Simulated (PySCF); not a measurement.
A geometry optimisation, step by step.

Compound: Ga(SeMe2)Cl3, C₂H₆Cl₃GaSe.
Bonds: Ga1–Se2, Ga1–Cl11, Ga1–Cl12, Ga1–Cl13, Se2–C3, Se2–C4. Hydrogens: H5, H6, H7 on C3; H8, H9, H10 on C4.

Computed by this run: PBE0-D3(BJ)/def2-SVP geometry optimisation, gas phase (PySCF 2.14.0); density fitting, grid level 1; the optimiser is geomeTRIC in internal coordinates, started from a GFN2-xTB structure with every atom displaced at random (about 0.03 Å). 6 of its 9 geometries are shown. The frame can shift and turn from step to step; on so coarse a grid that alone can change the energy by a few meV, and forces under 0.02 eV/Å are noise.

Step 0: E = -157415.3796 eV, largest atomic force 4.237 eV/Å
```
atom  x, y, z in Å  |  force x, y, z in eV/Å
Ga1     0.581    0.721   -1.900   -2.702   1.199   1.077
Se2     0.489    0.685    0.852    1.917   0.197  -0.910
C3      0.930   -1.194    0.966    2.999   0.355   0.241
C4     -1.330    0.501    0.964   -3.825  -0.323   1.794
H5      0.509   -1.758    0.147   -0.444  -0.293  -0.406
H6      0.659   -1.555    1.953   -0.335  -0.270   0.310
H7      2.102   -1.258    0.905   -2.079   0.152  -0.009
H8     -1.727   -0.129    0.146    0.116   0.016   0.228
H9     -1.693    0.084    2.000    0.881   0.450  -1.764
H10    -1.876    1.479    0.906    0.728  -0.367  -0.214
Cl11    2.553    0.711   -2.311    2.775  -0.134  -0.528
Cl12   -0.508    2.602   -2.217    0.214  -0.369   0.141
Cl13   -0.659   -0.941   -2.388   -0.246  -0.613   0.042
```

Step 2: E = -157416.0524 eV, largest atomic force 0.397 eV/Å
```
atom  x, y, z in Å  |  force x, y, z in eV/Å
Ga1     0.566    0.728   -1.806   -0.277   0.166   0.232
Se2     0.505    0.683    0.759    0.055  -0.078  -0.124
C3      0.966   -1.192    0.951   -0.208  -0.031   0.077
C4     -1.417    0.531    0.927   -0.069   0.043  -0.137
H5      0.449   -1.766    0.169    0.014   0.021   0.034
H6      0.685   -1.535    1.957    0.001   0.040  -0.040
H7      2.048   -1.265    0.823    0.181  -0.005  -0.055
H8     -1.806   -0.140    0.151    0.044  -0.025  -0.041
H9     -1.663    0.162    1.925   -0.004  -0.044   0.182
H10    -1.826    1.539    0.787    0.003   0.040  -0.042
Cl11    2.664    0.719   -2.240    0.192  -0.063  -0.054
Cl12   -0.556    2.546   -2.139    0.027   0.007  -0.026
Cl13   -0.585   -1.062   -2.243    0.041  -0.071  -0.005
```

Step 3: E = -157416.0621 eV, largest atomic force 0.122 eV/Å
```
atom  x, y, z in Å  |  force x, y, z in eV/Å
Ga1     0.559    0.733   -1.774   -0.008   0.046  -0.029
Se2     0.504    0.683    0.744    0.002  -0.023   0.119
C3      0.961   -1.190    0.959   -0.007  -0.015  -0.010
C4     -1.425    0.535    0.903    0.080  -0.038   0.007
H5      0.429   -1.770    0.192    0.025   0.005   0.000
H6      0.685   -1.513    1.970    0.034   0.025   0.010
H7      2.048   -1.267    0.812   -0.051  -0.006  -0.001
H8     -1.790   -0.157    0.132   -0.013  -0.005   0.010
H9     -1.667    0.183    1.915   -0.025   0.057  -0.041
H10    -1.823    1.543    0.728   -0.040  -0.003   0.002
Cl11    2.671    0.683   -2.217   -0.018  -0.039  -0.013
Cl12   -0.540    2.556   -2.135   -0.002   0.020  -0.017
Cl13   -0.582   -1.071   -2.207    0.023  -0.024  -0.038
```

Step 5: E = -157416.0689 eV, largest atomic force 0.044 eV/Å
```
atom  x, y, z in Å  |  force x, y, z in eV/Å
Ga1     0.561    0.734   -1.771    0.033  -0.001  -0.029
Se2     0.500    0.683    0.758   -0.025   0.019   0.013
C3      0.958   -1.187    0.979   -0.001   0.008  -0.022
C4     -1.430    0.538    0.891    0.017   0.005  -0.025
H5      0.419   -1.775    0.224   -0.015  -0.004   0.001
H6      0.706   -1.498    2.000    0.004  -0.008   0.009
H7      2.040   -1.265    0.811    0.018   0.000  -0.006
H8     -1.782   -0.185    0.143   -0.004  -0.004   0.009
H9     -1.697    0.232    1.910   -0.008   0.003   0.020
H10    -1.833    1.535    0.670    0.008  -0.004  -0.018
Cl11    2.673    0.628   -2.216   -0.033  -0.007   0.016
Cl12   -0.506    2.574   -2.151   -0.001  -0.015   0.015
Cl13   -0.579   -1.067   -2.225    0.007   0.007   0.017
```

Step 6: E = -157416.0701 eV, largest atomic force 0.052 eV/Å
```
atom  x, y, z in Å  |  force x, y, z in eV/Å
Ga1     0.564    0.728   -1.765    0.043  -0.025  -0.015
Se2     0.496    0.688    0.765   -0.012   0.012  -0.012
C3      0.957   -1.182    0.984    0.022   0.005  -0.009
C4     -1.434    0.543    0.881   -0.032   0.013   0.006
H5      0.407   -1.772    0.239   -0.016  -0.001   0.009
H6      0.725   -1.491    2.010   -0.006  -0.011   0.000
H7      2.036   -1.259    0.797    0.009   0.005  -0.005
H8     -1.778   -0.205    0.154    0.003  -0.006   0.005
H9     -1.718    0.278    1.906    0.008  -0.006   0.009
H10    -1.835    1.531    0.617    0.016   0.000  -0.019
Cl11    2.675    0.592   -2.200   -0.016   0.009   0.016
Cl12   -0.492    2.573   -2.153   -0.008  -0.009   0.007
Cl13   -0.574   -1.076   -2.214   -0.011   0.014   0.009
```

Step 8: E = -157416.0707 eV, largest atomic force 0.023 eV/Å
```
atom  x, y, z in Å  |  force x, y, z in eV/Å
Ga1     0.572    0.712   -1.761    0.007  -0.021   0.006
Se2     0.486    0.695    0.766    0.007  -0.005  -0.005
C3      0.958   -1.172    0.988    0.002   0.000   0.005
C4     -1.444    0.551    0.871   -0.015   0.001   0.007
H5      0.390   -1.768    0.262    0.001   0.000   0.003
H6      0.754   -1.478    2.022    0.000   0.002  -0.002
H7      2.032   -1.246    0.772   -0.001   0.002  -0.002
H8     -1.779   -0.236    0.182    0.003  -0.001  -0.001
H9     -1.740    0.343    1.907    0.004   0.001  -0.001
H10    -1.839    1.522    0.544    0.000   0.000  -0.002
Cl11    2.687    0.557   -2.164    0.009   0.011   0.002
Cl12   -0.477    2.558   -2.161   -0.006   0.004  -0.008
Cl13   -0.571   -1.088   -2.204   -0.010   0.007  -0.002
```

Q: Summarise the path.

A: The energy falls by 0.6911 eV from step 0 to step 8; nine tenths of that is first reached at step 2. It falls at every step. The largest force goes from 4.237 to 0.023 eV/Å. Among the bonds Ga1–Se2 changes most, from 2.753 to 2.529 Å; the atoms move by 0.164 Å rms after alignment.

Q: Follow the three bonds and two angles with the largest change from start to end.

A: 
| step | E above end (eV) | largest force (eV/Å) | Ga1–Se2 (Å) | Ga1–Cl11 (Å) | Se2–C4 (Å) | H9–C4–H10 (°) | Se2–C4–H10 (°) |
| --- | --- | --- | --- | --- | --- | --- | --- |
| 0 | 0.6911 | 4.237 | 2.753 | 2.015 | 1.832 | 101.8 | 113.2 |
| 1 | 0.0983 | 1.237 | 2.618 | 2.103 | 1.924 | 106.3 | 109.3 |
| 2 | 0.0183 | 0.397 | 2.566 | 2.142 | 1.936 | 110.1 | 106.7 |
| 3 | 0.0086 | 0.122 | 2.519 | 2.158 | 1.942 | 111.2 | 106.1 |
| 4 | 0.0042 | 0.072 | 2.528 | 2.160 | 1.942 | 110.9 | 106.3 |
| 5 | 0.0018 | 0.044 | 2.530 | 2.160 | 1.941 | 110.6 | 106.4 |
| 6 | 0.0006 | 0.052 | 2.531 | 2.160 | 1.939 | 110.4 | 106.4 |
| 7 | 0.0002 | 0.045 | 2.530 | 2.159 | 1.939 | 110.5 | 106.2 |
| 8 | 0.0000 | 0.023 | 2.529 | 2.158 | 1.939 | 110.7 | 106.0 |

The cost below is that of the whole optimisation. On Arm Neoverse V1, one thread, shared host with 32 logical CPUs at a one-minute load of 21, this took 3.7 min of wall time and 0.95 GiB of memory at its peak.
